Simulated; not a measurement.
Species: the radon ion Rn22+. Configuration: [Kr] 4d10 4f14 5s2 5p2. Calculated with a radial shooting solver on a logarithmic mesh with Libxc functionals: Dirac Kohn-Sham, relativistic LDA (MacDonald-Vosko exchange, VWN5 correlation), spin-unpolarised, spherical densities, finite nucleus; open shells fill j = l - 1/2 first; Fermi nuclear charge, rms radius 5.6915 fm.

Radial electron density D(r) = 4 pi r^2 rho(r):

r (bohr)   D(r) (e/bohr)
0.0006681          8.928
0.0007593          10.75
0.0008699          13.07
0.0009887          15.65
0.001133           18.90
0.001287           22.48
0.001475           26.93
0.001676           31.78
0.001921           37.68
0.002183           43.99
0.002501           51.50
0.002842           59.30
0.003256           68.29
0.003731           77.84
0.00424            87.11
0.004858           96.93
0.005521           105.8
0.006326           114.2
0.00719            120.7
0.008237           125.7
0.009362           128.1
0.01073            128.1
0.01219            125.9
0.01397            121.8
0.01587            117.5
0.01819            114.0
0.02083            113.3
0.02368            116.5
0.02713            124.5
0.03083            135.4
0.03533            148.2
0.04015            158.0
0.046              162.6
0.05228            159.6
0.0599             149.8
0.06808            138.4
0.07799            130.3
0.08936            131.0
0.1016             139.7
0.1164             150.9
0.1322             154.7
0.1515             145.3
0.1722             125.8
0.1973             103.9
0.2242             92.42
0.2569             93.76
0.292              101.5
0.3345             104.9
0.3802             96.97
0.4356             78.03
0.499              55.75
0.5672             37.84
0.6498             24.25
0.7385             15.51
0.8461             8.899
0.9616             4.567
1.102              1.803
1.252             0.5812
1.435             0.1269
1.63             0.02152
1.868           0.002167
2.123          0.0001615

D(r) has 4 maxima, at r = 0.00998, 0.0464, 0.130, 0.327 bohr, and minima at 0.0200, 0.0825, 0.235 bohr, inside which lie 2.05, 10.97, 30.31 electrons.

The run behind this took 0.15 s (wall time) on one thread (processor not recorded).
